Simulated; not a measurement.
Reactions of C$_{4}$H$_{9}$FOZn, SMILES `CC(C)(C)[O][Zn][F]`.

Isolated molecules relaxed with PBE0-D4/def2-TZVP; ΔE leaves out vibrations. CBS: MP2 limit from def2 TZ/QZ plus the TZ coupled-cluster correction, frozen cores. This one scheme is used for every species. DFT in def2-TZVPP. For Br, Ga, Sc, Se outer-core shells are correlated without core-valence functions, which leaves a few kJ/mol of doubt a bond. Scalar relativity is left out up to krypton. One conformer a species, not always the lowest.

| reaction | ωB97M-V (kcal/mol) | PBE-D4 (kcal/mol) | B2PLYP (kcal/mol) | ωB97X-V (kcal/mol) |
| --- | --- | --- | --- | --- |
| `CC(C)(C)[O][Zn][F]` + `CCl` → `[F][Zn][CH2]Cl` + `CC(C)(C)O` | 9.4 | 8.9 | 10.8 | 10.6 |
| `CC(C)(C)[O][Zn][F]` + `BC(C)C` → `[BH2][Zn][F]` + `CC(C)OC(C)(C)C` | 20.2 | 20.4 | 22.9 | 20.5 |
| `CC(C)(C)[O][Zn][F]` + `[Cu][Br]` → `[F][Zn][Br]` + `CC(C)(C)[O][Cu]` | 11.3 | 7.2 | 10.2 | 11.5 |
| `CC(C)(C)[O][Zn][F]` + HCl → `[F][Zn][Cl]` + `CC(C)(C)O` | -23.1 | -20.5 | -22.2 | -22.8 |
| `CC(C)(C)[O][Zn][F]` + `CB(F)[SeH]` → `C[Se]B(C)F` + `CC(C)[O][Zn][F]` | 5.0 | 3.4 | 3.8 | 4.9 |
| `CC(C)(C)[O][Zn][F]` + H₂ → `CC(C)[O][Zn][F]` + CH₄ | -12.9 | -13.3 | -15.0 | -13.0 |
| `CC(C)(C)[O][Zn][F]` + `FC(F)(F)C1=CC(C(F)(F)F)=[O+][Ga-]([F])([Cl])[O]1` → `[F][Zn-]1[O]C(C(F)(F)F)=CC(C(F)(F)F)=[O+]1` + `CC(C)(C)[O][Ga]([F])[Cl]` | 1.5 | 2.8 | 1.5 | 1.5 |
| `CC(C)(C)[O][Zn][F]` + `[OH][Sc]([Cl])[Cl]` → `C[O][Sc]([Cl])[Cl]` + `CC(C)[O][Zn][F]` | 14.5 | 12.0 | 12.0 | 13.5 |
| `CC(C)(C)[O][Zn][F]` + HBr → `[F][Zn][Br]` + `CC(C)(C)O` | -27.2 | -24.4 | -26.1 | -26.7 |
| `CC(C)(C)[O][Zn][F]` + `CSC=O` → `C[S][Zn][F]` + `CC(C)(C)OC=O` | -17.6 | -14.4 | -15.3 | -17.4 |

Give the CCSD(T)/CBS values in the same order. (Best estimate.)

The program gave: 11.2, 23.0, 10.8, -22.7, 5.1, -12.1, 0.1, 14.8, -27.1, -15.9 kcal/mol.

Largest T1 diagnostic: 0.029, for `CC(C)(C)[O][Cu]`, so its coupled-cluster energy is less sure.

Wall-clock times of runs on species here (2 to 24 atoms): PBE-D4/def2-TZVPP single point (26 runs), 0.1 to 12 s each on 2 to 11 threads, plus one NVIDIA H100 GPU for 8 of the runs; CCSD(T)/def2-TZVPP single point (16 runs), 0.1 s to 17 min each on 2 to 11 threads, plus one NVIDIA H100 GPU for 4 of the runs. They ran on various AMD EPYC and Arm Neoverse processors (where recorded). Some hosts and some GPUs were shared with other jobs. The program was a development build.
